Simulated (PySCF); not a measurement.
The vertical singlet excitations below were computed for one of the candidates. Theory: TDDFT wB97X-D/def2-SVPD, vertical, gas phase, core orbitals frozen in the response (PySCF). Geometries: GFN2-xTB, one conformer each.

```
state  E (eV)  λ (nm)       f
   S1    6.42   193.2   0.141
   S2    6.59   188.1  0.0054
   S3    6.67   185.8   0.016
   S4    6.97   178.0   0.043
   S5    7.19   172.5   0.084
   S6    7.20   172.1   0.049
   S7    7.51   165.2   0.016
   S8    7.57   163.9   0.020
```

Problem. Which structure fits? All have the formula CH12OSi4.
A. `CO[SiH2][SiH2][SiH2][SiH3]`
B. `[SiH3]O[SiH2]C([SiH3])[SiH3]`
C. `CO[Si@@H]([SiH3])[SiH2][SiH3]`
D. `C[Si]([SiH3])([SiH3])[SiH2]O`
E. `[Si](OC)([SiH3])([SiH3])[SiH3]`

Solution. A. Its S1 lies at 6.42 eV; the nearest of the others has S1 at 6.08 eV. S1 is HOMO→LUMO (63%), HOMO-1→LUMO (20%). Löwdin shares by element: HOMO silicon 76% (atoms not listed hold the other 24%); LUMO silicon 62% or more, hydrogen 6% or more (atoms not listed hold the other 31%). At the same level the other candidates give, for their lowest levels:
- `CO[Si@@H]([SiH3])[SiH2][SiH3]`: 5.51 eV (f 0.093); 5.93 eV (f 0.078); 6.56 eV (f 0.140); 6.88 eV (f 0.129); 7.00 eV (f 0.011); T1 4.91 eV; HOMO -9.47, LUMO 0.43 eV
- `C[Si]([SiH3])([SiH3])[SiH2]O`: 6.08 eV (f 0.125); 6.25 eV (f 0.032); 6.69 eV (f 0.016); 6.74 eV (f 0.005); 6.80 eV (f 0.002); T1 5.37 eV; HOMO -9.62, LUMO 0.77 eV
- `[SiH3]O[SiH2]C([SiH3])[SiH3]`: 7.29 eV (f 0.016); 7.36 eV (f 0.008); 7.78 eV (f 0.020); 7.91 eV (f 0.002); 8.03 eV (f 0.003); T1 7.04 eV; HOMO -10.17, LUMO 1.49 eV
- `CO[Si]([SiH3])([SiH3])[SiH3]`: 5.31 eV (f 0.022); 5.73 eV (f 0.049); 6.24 eV (f 0.012); 6.40 eV (f 0.055); 6.74 eV (f 0.130); T1 4.79 eV; HOMO -9.27, LUMO 0.58 eV

The values belong to the conformer `[CH3:1][O:2][SiH2:3][SiH2:4][SiH2:5][SiH3:6]`: C1–O2–Si3–Si4 180°, O2–Si3–Si4–Si5 2°, Si3–Si4–Si5–Si6 -41°.
Triplets come from the Tamm–Dancoff approximation.

Run times: 5 timed runs behind this (TDDFT wB97X-D/def2-SVPD; inputs of 18 atoms) took 64 s to 1.7 min of wall time each (median 68 s), on one thread of various Arm Neoverse and Intel Xeon processors. The hosts were shared with other jobs.
